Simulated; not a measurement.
**Nudged elastic band run: C2H8B2ClN**

The input (input.yaml):

```yaml
crystal:
  periodic: [false, false, false]
  atoms:
    - { symbol: C, position_ang: [-0.329565, 0.10478, 1.770602] }
    - { symbol: B, position_ang: [0.036626, -0.277182, 0.282582] }
    - { symbol: C, position_ang: [0.94845, -1.535091, 0.000984] }
    - { symbol: B, position_ang: [-0.632675, 0.601791, -1.017706] }
    - { symbol: "N", position_ang: [-0.146033, 1.722587, -1.70329] }
    - { symbol: Cl, position_ang: [-2.228588, -0.05916, -1.568746] }
    - { symbol: H, position_ang: [0.300054, -0.372869, 2.550392] }
    - { symbol: H, position_ang: [-1.364934, -0.294122, 1.909686] }
    - { symbol: H, position_ang: [-0.415067, 1.19349, 1.968394] }
    - { symbol: H, position_ang: [1.984517, -1.117136, -0.063656] }
    - { symbol: H, position_ang: [0.771087, -2.045131, -0.967307] }
    - { symbol: H, position_ang: [0.973374, -2.282417, 0.822138] }
    - { symbol: H, position_ang: [-0.648404, 2.154835, -2.481747] }
    - { symbol: H, position_ang: [0.738057, 2.176424, -1.473428] }
basis:
  gaussian: { orbitals: def2-SVP }
hamiltonian:
  xc: pbe
neb:
  order_check: false
  images: 7
  f_tol: 0.05
  max_iterations: 60
  final_atoms:
    - { symbol: C, position_ang: [-0.46987932, 0.03020376, 1.74199373] }
    - { symbol: B, position_ang: [0.12126353, -0.22813876, 0.30095676] }
    - { symbol: C, position_ang: [0.80917829, -1.6116302, -0.02426286] }
    - { symbol: B, position_ang: [0.11086597, 1.01984785, -0.86257949] }
    - { symbol: "N", position_ang: [-0.83579165, 1.33588423, -1.84551762] }
    - { symbol: Cl, position_ang: [1.57534116, 2.08365338, -0.77061354] }
    - { symbol: H, position_ang: [-0.05344618, -0.62127439, 2.53903436] }
    - { symbol: H, position_ang: [-1.54972254, -0.24882251, 1.65123206] }
    - { symbol: H, position_ang: [-0.46199945, 1.08680534, 2.07646201] }
    - { symbol: H, position_ang: [1.90301656, -1.39975949, 0.06163975] }
    - { symbol: H, position_ang: [0.66950154, -1.97333835, -1.0634601] }
    - { symbol: H, position_ang: [0.58950403, -2.42921573, 0.69346646] }
    - { symbol: H, position_ang: [-1.69107656, 0.79864944, -1.98649577] }
    - { symbol: H, position_ang: [-0.72985638, 2.12793442, -2.48295775] }
  initial_path:
    images:
      - { positions_ang: [[-0.329565, 0.10478, 1.770602], [0.036626, -0.277182, 0.282582], [0.94845, -1.535091, 0.000984], [-0.632675, 0.601791, -1.017706], [-0.146033, 1.722587, -1.70329], [-2.228588, -0.05916, -1.568746], [0.300054, -0.372869, 2.550392], [-1.364934, -0.294122, 1.909686], [-0.415067, 1.19349, 1.968394], [1.984517, -1.117136, -0.063656], [0.771087, -2.045131, -0.967307], [0.973374, -2.282417, 0.822138], [-0.648404, 2.154835, -2.481747], [0.738057, 2.176424, -1.473428]] }
      - { positions_ang: [[-0.41199777, -0.00311837, 1.77853712], [0.01655355, -0.24826909, 0.29826756], [0.99845778, -1.42512975, -0.0183207], [-0.6124358, 0.69342378, -0.9507615], [-0.11106583, 1.56432712, -1.81466499], [-2.18109826, 0.47249571, -1.24727645], [0.1813778, -0.54592986, 2.51070167], [-1.45845573, -0.35237548, 1.85066542], [-0.46435343, 1.07217646, 2.06674679], [2.00490287, -0.95545081, -0.11905201], [0.8013456, -1.95956543, -0.95731931], [1.09632241, -2.1549172, 0.81370009], [-0.60766735, 1.72864875, -2.55568706], [0.73501314, 2.08448319, -1.62663863]] }
      - { positions_ang: [[-0.49443054, -0.11101674, 1.78647224], [-0.00351889, -0.21935619, 0.31395313], [1.04846556, -1.31516851, -0.03762539], [-0.5921966, 0.78505655, -0.88381701], [-0.07609865, 1.40606724, -1.92603998], [-2.13360852, 1.00415141, -0.9258069], [0.0627016, -0.71899072, 2.47101134], [-1.55197747, -0.41062897, 1.79164483], [-0.51363987, 0.95086292, 2.16509957], [2.02528874, -0.79376563, -0.17444801], [0.83160421, -1.87399985, -0.94733162], [1.21927082, -2.0274174, 0.80526219], [-0.56693069, 1.30246251, -2.62962712], [0.73196929, 1.99254237, -1.77984926]] }
      - { positions_ang: [[-0.57686331, -0.21891512, 1.79440736], [-0.02359134, -0.19044328, 0.32963869], [1.09847334, -1.20520726, -0.05693009], [-0.5719574, 0.87668933, -0.81687251], [-0.04113148, 1.24780737, -2.03741496], [-2.08611878, 1.53580712, -0.60433735], [-0.0559746, -0.89205159, 2.43132101], [-1.6454992, -0.46888245, 1.73262425], [-0.5629263, 0.82954938, 2.26345236], [2.04567461, -0.63208044, -0.22984402], [0.86186281, -1.78843428, -0.93734393], [1.34221924, -1.8999176, 0.79682428], [-0.52619404, 0.87627626, -2.70356718], [0.72892543, 1.90060156, -1.93305989]] }
      - { positions_ang: [[-0.65929608, -0.32681349, 1.80234248], [-0.04366378, -0.16153037, 0.34532425], [1.14848112, -1.09524601, -0.07623479], [-0.5517182, 0.96832211, -0.74992802], [-0.0061643, 1.08954749, -2.14878995], [-2.03862904, 2.06746282, -0.28286781], [-0.1746508, -1.06511245, 2.39163068], [-1.73902094, -0.52713593, 1.67360366], [-0.61221273, 0.70823584, 2.36180515], [2.06606048, -0.47039526, -0.28524003], [0.89212142, -1.70286871, -0.92735625], [1.46516765, -1.7724178, 0.78838638], [-0.48545738, 0.45009002, -2.77750723], [0.72588157, 1.80866074, -2.08627053]] }
      - { positions_ang: [[-0.61194189, -0.23755918, 1.78725529], [-0.00243195, -0.17818247, 0.33423238], [1.06365542, -1.22434206, -0.06324181], [-0.38607216, 0.98120355, -0.77809088], [-0.21357114, 1.15113167, -2.07297187], [-1.13513649, 2.07151046, -0.40480424], [-0.14434964, -0.95415293, 2.4284816], [-1.69169634, -0.45755758, 1.66801076], [-0.57465941, 0.80287821, 2.29046936], [2.0252995, -0.70273631, -0.19852008], [0.83646645, -1.77048612, -0.96138221], [1.24625174, -1.93661728, 0.7646564], [-0.78686218, 0.53722987, -2.57975437], [0.36194708, 1.88847916, -2.18544233]] }
      - { positions_ang: [[-0.5645877, -0.14830486, 1.7721681], [0.03879987, -0.19483456, 0.32314051], [0.97882971, -1.35343811, -0.05024882], [-0.22042612, 0.99408498, -0.80625375], [-0.42097797, 1.21271586, -1.99715379], [-0.23164394, 2.0755581, -0.52674068], [-0.11404849, -0.84319342, 2.46533252], [-1.64437174, -0.38797922, 1.66241786], [-0.53710609, 0.89752059, 2.21913358], [1.98453852, -0.93507737, -0.11180014], [0.78081148, -1.83810353, -0.99540817], [1.02733584, -2.10081676, 0.74092642], [-1.08826697, 0.62436973, -2.3820015], [-0.00198741, 1.96829758, -2.28461414]] }
      - { positions_ang: [[-0.51723351, -0.05905055, 1.75708092], [0.0800317, -0.21148666, 0.31204863], [0.894004, -1.48253416, -0.03725584], [-0.05478008, 1.00696642, -0.83441662], [-0.62838481, 1.27430004, -1.92133571], [0.67184861, 2.07960574, -0.64867711], [-0.08374733, -0.73223391, 2.50218344], [-1.59704714, -0.31840087, 1.65682496], [-0.49955277, 0.99216296, 2.14779779], [1.94377754, -1.16741843, -0.02508019], [0.72515651, -1.90572094, -1.02943414], [0.80841994, -2.26501625, 0.71719644], [-1.38967176, 0.71150959, -2.18424864], [-0.36592189, 2.048116, -2.38378595]] }
      - { positions_ang: [[-0.46987932, 0.03020376, 1.74199373], [0.12126353, -0.22813876, 0.30095676], [0.80917829, -1.6116302, -0.02426286], [0.11086597, 1.01984785, -0.86257949], [-0.83579165, 1.33588423, -1.84551762], [1.57534116, 2.08365338, -0.77061354], [-0.05344618, -0.62127439, 2.53903436], [-1.54972254, -0.24882251, 1.65123206], [-0.46199945, 1.08680534, 2.07646201], [1.90301656, -1.39975949, 0.06163975], [0.66950154, -1.97333835, -1.0634601], [0.58950403, -2.42921573, 0.69346646], [-1.69107656, 0.79864944, -1.98649577], [-0.72985638, 2.12793442, -2.48295775]] }
```

Command:

```bash
$ dft run input.yaml --threads 2 --pin off --max-ram 3072MiB --backend cpu --events-out ev --progress --plain --runs-dir out
```

Output, in part (warnings, iteration lines, the closing report on the highest movable image, with atoms numbered from 0):

```
NEB end point (image 0): max|allowed force component| = 1.481e-2 eV/Å (the criterion of neb.relax_end_points is 1.000e-2)
NEB end point (image 8): max|allowed force component| = 1.755e-2 eV/Å (the criterion of neb.relax_end_points is 1.000e-2)
NEB iter   1: max|band force component| = 9.193e1 eV/Å  barrier→ = 24.7025 eV  barrier← = 24.7025 eV  Δτ_max = 0.1993 Å  (258 SCF iters)
NEB iter   2: max|band force component| = 2.722e1 eV/Å  barrier→ = 7.0602 eV  barrier← = 7.0603 eV  Δτ_max = 0.1993 Å  (234 SCF iters)
NEB iter   3: max|band force component| = 1.529e1 eV/Å  barrier→ = 3.2329 eV  barrier← = 3.2329 eV  Δτ_max = 0.1995 Å  (227 SCF iters)
NEB iter   4: max|band force component| = 6.377e0 eV/Å  barrier→ = 1.1328 eV  barrier← = 1.1328 eV  Δτ_max = 0.2000 Å  (229 SCF iters)
NEB iter   5: max|band force component| = 2.624e0 eV/Å  barrier→ = 0.9605 eV  barrier← = 0.9605 eV  Δτ_max = 0.2000 Å  (217 SCF iters)
NEB iter   6: max|band force component| = 9.458e-1 eV/Å  barrier→ = 0.7975 eV  barrier← = 0.7975 eV  Δτ_max = 0.1980 Å  (213 SCF iters)
NEB iter   7: max|band force component| = 7.139e-1 eV/Å  barrier→ = 0.8676 eV  barrier← = 0.8676 eV  Δτ_max = 0.1980 Å  (204 SCF iters)
NEB iter   8: max|band force component| = 5.324e-1 eV/Å  barrier→ = 0.8111 eV  barrier← = 0.8111 eV  Δτ_max = 0.1776 Å  (203 SCF iters)
NEB iter   9: max|band force component| = 6.666e-1 eV/Å  barrier→ = 0.7051 eV  barrier← = 0.7052 eV  CI = image 3  Δτ_max = 0.1991 Å  (203 SCF iters)
NEB iter  10: max|band force component| = 5.127e-1 eV/Å  barrier→ = 1.0231 eV  barrier← = 1.0231 eV  CI = image 3  Δτ_max = 0.1966 Å  (209 SCF iters)
NEB iter  11: max|band force component| = 5.229e-1 eV/Å  barrier→ = 1.2101 eV  barrier← = 1.2101 eV  CI = image 3  Δτ_max = 0.1969 Å  (206 SCF iters)
NEB iter  12: max|band force component| = 8.140e-1 eV/Å  barrier→ = 1.2215 eV  barrier← = 1.2215 eV  CI = image 3  Δτ_max = 0.1000 Å  (211 SCF iters)
NEB iter  13: max|band force component| = 5.368e-1 eV/Å  barrier→ = 1.1892 eV  barrier← = 1.1893 eV  CI = image 3  Δτ_max = 0.1989 Å  (200 SCF iters)
NEB iter  14: max|band force component| = 2.626e-1 eV/Å  barrier→ = 1.1677 eV  barrier← = 1.1677 eV  CI = image 3  Δτ_max = 0.1995 Å  (207 SCF iters)
NEB iter  15: max|band force component| = 3.466e-1 eV/Å  barrier→ = 1.1395 eV  barrier← = 1.1395 eV  CI = image 3  Δτ_max = 0.1000 Å  (199 SCF iters)
NEB iter  16: max|band force component| = 3.610e-1 eV/Å  barrier→ = 1.1243 eV  barrier← = 1.1243 eV  CI = image 3  Δτ_max = 0.1001 Å  (204 SCF iters)
NEB iter  17: max|band force component| = 3.158e-1 eV/Å  barrier→ = 1.1123 eV  barrier← = 1.1123 eV  CI = image 3  Δτ_max = 0.1000 Å  (201 SCF iters)
NEB iter  18: max|band force component| = 2.431e-1 eV/Å  barrier→ = 1.1004 eV  barrier← = 1.1005 eV  CI = image 3  Δτ_max = 0.2000 Å  (203 SCF iters)
NEB iter  19: max|band force component| = 2.341e-1 eV/Å  barrier→ = 1.0770 eV  barrier← = 1.0770 eV  CI = image 3  Δτ_max = 0.1998 Å  (203 SCF iters)
NEB iter  20: max|band force component| = 2.580e-1 eV/Å  barrier→ = 1.0524 eV  barrier← = 1.0524 eV  CI = image 3  Δτ_max = 0.1000 Å  (203 SCF iters)
NEB iter  21: max|band force component| = 2.261e-1 eV/Å  barrier→ = 1.0406 eV  barrier← = 1.0406 eV  CI = image 3  Δτ_max = 0.1000 Å  (204 SCF iters)
NEB iter  22: max|band force component| = 1.727e-1 eV/Å  barrier→ = 1.0294 eV  barrier← = 1.0294 eV  CI = image 3  Δτ_max = 0.1000 Å  (207 SCF iters)
NEB iter  23: max|band force component| = 1.607e-1 eV/Å  barrier→ = 1.0192 eV  barrier← = 1.0192 eV  CI = image 3  Δτ_max = 0.0999 Å  (206 SCF iters)
NEB iter  24: max|band force component| = 1.558e-1 eV/Å  barrier→ = 1.0099 eV  barrier← = 1.0099 eV  CI = image 3  Δτ_max = 0.1996 Å  (203 SCF iters)
NEB iter  25: max|band force component| = 1.244e-1 eV/Å  barrier→ = 0.9954 eV  barrier← = 0.9954 eV  CI = image 3  Δτ_max = 0.1992 Å  (200 SCF iters)
NEB iter  26: max|band force component| = 8.621e-2 eV/Å  barrier→ = 0.9891 eV  barrier← = 0.9891 eV  CI = image 3  Δτ_max = 0.1316 Å  (204 SCF iters)
NEB iter  27: max|band force component| = 1.303e-1 eV/Å  barrier→ = 0.9883 eV  barrier← = 0.9884 eV  CI = image 3  Δτ_max = 0.0344 Å  (205 SCF iters)
NEB iter  28: max|band force component| = 5.718e-2 eV/Å  barrier→ = 0.9884 eV  barrier← = 0.9884 eV  CI = image 3  Δτ_max = 0.0152 Å  (201 SCF iters)
NEB iter  29: max|band force component| = 4.735e-2 eV/Å  barrier→ = 0.9877 eV  barrier← = 0.9878 eV  CI = image 3  Δτ_max = 0.0000 Å  (385 SCF iters)
Total energy: -17551.20581128 eV, -644.9949169298 hartree
Atom 0 at    -0.411067     0.047103     1.777653 Å, force    -0.009405    -0.008624     0.002756 eV/Å
Atom 1 at     0.017154    -0.289832     0.295054 Å, force     0.002986    -0.007189    -0.024244 eV/Å
Atom 2 at     0.971256    -1.522840     0.026380 Å, force     0.013048     0.012224    -0.001930 eV/Å
Atom 3 at    -0.535575     0.638706    -1.010998 Å, force     0.025320    -0.000829     0.012138 eV/Å
Atom 4 at     0.110199     1.841678    -1.538535 Å, force    -0.023709     0.024497     0.048924 eV/Å
Atom 5 at    -2.067685     0.010857    -1.767221 Å, force    -0.007764    -0.008797    -0.008361 eV/Å
Atom 6 at    -0.385930    -0.830291     2.458135 Å, force    -0.001292     0.003904     0.000209 eV/Å
Atom 7 at    -1.369006     0.589893     1.901290 Å, force     0.000246     0.001034     0.002088 eV/Å
Atom 8 at     0.388056     0.737699     2.143409 Å, force     0.003295     0.005376    -0.004817 eV/Å
Atom 9 at     1.713413    -1.366100    -0.783685 Å, force    -0.002185    -0.008760     0.002484 eV/Å
Atom 10 at     0.300992    -2.334645    -0.345455 Å, force    -0.009707    -0.001435     0.004704 eV/Å
Atom 11 at     1.484430    -1.915901     0.928656 Å, force    -0.000647    -0.000191     0.000455 eV/Å
Atom 12 at     0.322428     1.730703    -2.541675 Å, force    -0.009184    -0.011823    -0.023762 eV/Å
Atom 13 at    -0.551765     2.633768    -1.514109 Å, force     0.018997     0.000612    -0.010644 eV/Å
Dipole moment:     0.090001     0.137653    -0.050658 e Å
```

It converged. The profile has 2 maxima (images 3, 5) with wells between them (image 4): this band takes more than one step, which may be the mechanism or a detour left from its start path. A vibrational analysis at the climbing image gives one clearly imaginary mode, 532i cm⁻¹: a first-order saddle point.

Final band (atoms are numbered from 1 in the order of the input):

| image | path coordinate (Å) | energy (eV) | height of N5 over the plane of its neighbours (Å) |
| --- | --- | --- | --- |
| 0 | 0.00 | 0.00 | 0.00 |
| 1 | 1.44 | 0.01 | 0.00 |
| 2 | 2.88 | 0.05 | 0.02 |
| 3 | 4.32 | 0.99 | 0.41 |
| 4 | 6.28 | 0.01 | 0.00 |
| 5 | 8.24 | 0.03 | 0.00 |
| 6 | 10.19 | 0.03 | 0.00 |
| 7 | 12.15 | 0.02 | 0.00 |
| 8 | 14.11 | 0.00 | 0.00 |

Time of the run: 5 min on 2 threads of Intel(R) Xeon(R) 6975P-C (Granite Rapids), on a shared host, peak memory 0.32 GiB.
